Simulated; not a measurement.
Harmonic frequencies (cm⁻¹) at PBE0-D4/def2-TZVP from the program: 52, 92, 106, 226, 334, 426, 452, 635, 698, 713, 812, 913, 932, 957, 963, 978, 988, 1035, 1145, 1155, 1250, 1313, 1353, 1428, 1450, 1481, 1722, 2167, 2215, 2232, 3021, 3059, 3145, 3155, 3237, 3618.

Each molecule was computed in one conformer, which needn't be the lowest.

Q: Which molecule is it?
A. `C=CCN[SiH3]`
B. `CC(C)[Si]N`
C. `CNC1C[SiH2]1`
D. `C/C(N)=C\[SiH3]`

A: A.

Wall-clock times of runs on species here: PBE0-D4/def2-TZVP vibrational analysis (4 runs), 3.3 to 4.8 min each. They ran on 4 threads of Arm Neoverse V2 (where recorded). Some shared hosts; development build.
